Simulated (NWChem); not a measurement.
|  | SMILES | formula | geometry optimised at |
|---|---|---|---|
| A | [SiH3][SeH] | SiH4Se | PBE0/def2-SVP |
| B | C#C[SiH2]C=O | C3H4OSi | PBE0/def2-SVP |
| C | [HfH4] | HfH4 | PBE-D3(BJ)/def2-SVP |
| D | FC(F)CC(F)(F)F | C3H3F5 | PBE-D3(BJ)/def2-SVP |

Question: Rank by dipole moment, lowest first, as NWChem gives it at LC-BLYP (range parameter 0.33 per bohr)/def2-SVP; def2 core potentials past Kr. Flexible species stand in one conformer each, which need not be the lowest.

Answer: C (0.00 D), A (1.01 D), D (1.50 D), B (2.51 D)
